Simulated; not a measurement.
A set of 12 reactions (substitution), with CCSD(T)/CBS values in kJ/mol:

| reaction | ΔE |
| --- | --- |
| `ClBCCl` + `N[SiH3]` → `[SiH3]NCBCl` + HCl | 17.4 |
| `[CH3][GeH]1[SiH2][SiH2]1` + `[F][Al]([F])[SH]` → `C[S][Al]([F])[F]` + `[SiH2]1[SiH2][GeH2]1` | 48.7 |
| `C[O][Ge]([O]C)([O]C)[O]C` + `O[SiH](F)S` → `CS[SiH](O)F` + `C[O][Ge]([OH])([O]C)[O]C` | -43.7 |
| `[CH3][SnH]1[BH][NH]1` + `[OH][GeH]([F])[SH]` → `C[O][GeH]([F])[SH]` + `[BH]1[NH][SnH2]1` | 87.7 |
| `N=C[CH2][GaH][NH2]` + `OCS` → `N=CSCO` + `[CH3][GaH][NH2]` | -21.4 |
| `C[C@H]1[AlH][Si@@H]1C` + `[CH3][Ge]([OH])([OH])[OH]` → `C[O][Ge]([CH3])([OH])[OH]` + `C[CH]1[AlH][SiH2]1` | 98.0 |
| `CC(=O)CC(=O)C(C)C` + `OBS` → `CSBO` + `CCC(=O)CC(C)=O` | 15.4 |
| `FCC(F)(CF)CF` + `C=C(O)S` → `C=C(O)SCF` + `FCC(F)CF` | 10.6 |
| `CC(N)CN` + `N[SiH3]` → `CC(N)N[SiH3]` + CH₃NH₂ | 28.4 |
| `CC#CC[SiH3]` + `C=C(O)O` → `C=C(O)OC` + `C#CC[SiH3]` | 57.5 |
| `CN[CH2][AlH][NH2]` + HCl → `[NH2][AlH][CH2]Cl` + CH₃NH₂ | -15.6 |
| `CC(=O)[SeH]` + `CCC(C)(C)O` → `CCC(C)(C)OC(C)=O` + H₂Se | -38.3 |

Calculated with an electronic-structure code (gas phase, PBE0-D4/def2-TZVP geometries, no zero-point term in ΔE). CCSD(T)/CBS is the MP2 limit (def2-TZVPP, def2-QZVPP) plus CCSD(T) − MP2 in def2-TZVPP, frozen cores. This one scheme is used for every species. DFT in def2-TZVPP. B3LYP here is the variant with VWN-RPA as its local correlation; programs differ in this. Elements past krypton have def2 core potentials. For Ga, Ge, Se, Sn outer-core shells are correlated without core-valence functions, which leaves a few kJ/mol of doubt a bond. Scalar relativity is left out up to krypton. One conformer a species, not always the lowest. Close contacts that the SMILES don't draw, and that count in the energies: Cl···Al 2.70 Å in `[NH2][AlH][CH2]Cl`.

Problem. Give the mean, mean absolute and largest difference (level minus CCSD(T)/CBS, kJ/mol) for: r2SCAN-D4, PBE0-D4, B3LYP-D4, ωB97M-V, B2PLYP, r2SCAN, PBE0, HF/def2-TZVPP, SCS-MP2/def2-TZVPP, CCSD/def2-TZVPP, CCSD(T)/def2-TZVPP, HF/def2-QZVPP, MP2/def2-QZVPP, MP2/CBS(def2). (Estimate.)

Solution. The program gave:
```json
{"level": "r2SCAN-D4", "mean": "-2.6", "mean absolute": "3.8", "largest": "-11.8"}
{"level": "PBE0-D4", "mean": "-2.2", "mean absolute": "3.8", "largest": "-8.9"}
{"level": "B3LYP-D4", "mean": "-3.7", "mean absolute": "4.7", "largest": "-14.1"}
{"level": "ωB97M-V", "mean": "-2.1", "mean absolute": "2.6", "largest": "-9.6"}
{"level": "B2PLYP", "mean": "-2.0", "mean absolute": "3.5", "largest": "-7.7"}
{"level": "r2SCAN", "mean": "-2.5", "mean absolute": "4.5", "largest": "-11.6"}
{"level": "PBE0", "mean": "-2.0", "mean absolute": "4.6", "largest": "9.8"}
{"level": "HF/def2-TZVPP", "mean": "-4.0", "mean absolute": "8.9", "largest": "-19.5"}
{"level": "SCS-MP2/def2-TZVPP", "mean": "0.2", "mean absolute": "1.5", "largest": "-3.7"}
{"level": "CCSD/def2-TZVPP", "mean": "0.2", "mean absolute": "3.9", "largest": "-6.9"}
{"level": "CCSD(T)/def2-TZVPP", "mean": "0.0", "mean absolute": "3.0", "largest": "-5.6"}
{"level": "HF/def2-QZVPP", "mean": "-4.1", "mean absolute": "9.0", "largest": "-19.0"}
{"level": "MP2/def2-QZVPP", "mean": "1.8", "mean absolute": "3.5", "largest": "7.5"}
{"level": "MP2/CBS(def2)", "mean": "1.8", "mean absolute": "4.2", "largest": "9.6"}
```

The largest T1 diagnostic in the set is 0.016, for `[BH]1[NH][SnH2]1` (customary mark 0.02).

CCSD(T)/CBS is a level of theory with its own doubt, and the functionals carry their triple-zeta basis error, so these figures describe this set and don't rank the functionals.

Wall-clock times of runs on species here (2 to 23 atoms): PBE0-D4/def2-TZVPP single point (45 runs), 0.2 to 23 s each on 2 to 5 threads, plus one NVIDIA H100 GPU for 8 of the runs; r2SCAN-D4/def2-TZVPP single point (45 runs), 0.6 to 31 s each on 2 to 5 threads, plus one NVIDIA H100 GPU for 8 of the runs; B97M-V/def2-TZVPP single point (31 runs), 0.7 to 26 s each on 2 to 5 threads, plus one NVIDIA H100 GPU for 4 of the runs; wB97M-V/def2-TZVPP single point (45 runs), 0.8 to 29 s each on 2 to 5 threads, plus one NVIDIA H100 GPU for 8 of the runs; PBE0-D4/def2-TZVP relaxation (45 runs), 0.65 s to 1.8 min each on 2 to 5 threads, plus one NVIDIA H100 GPU for 9 of the runs; PBE0-D4/def2-TZVP vibrational analysis (28 runs), 1.5 s to 4.4 min each on 2 to 4 threads, plus one NVIDIA H100 GPU for one of the runs. They ran on various AMD EPYC, Arm Neoverse and Intel Xeon processors (where recorded). Some hosts and some GPUs were shared, and the program was a development build.
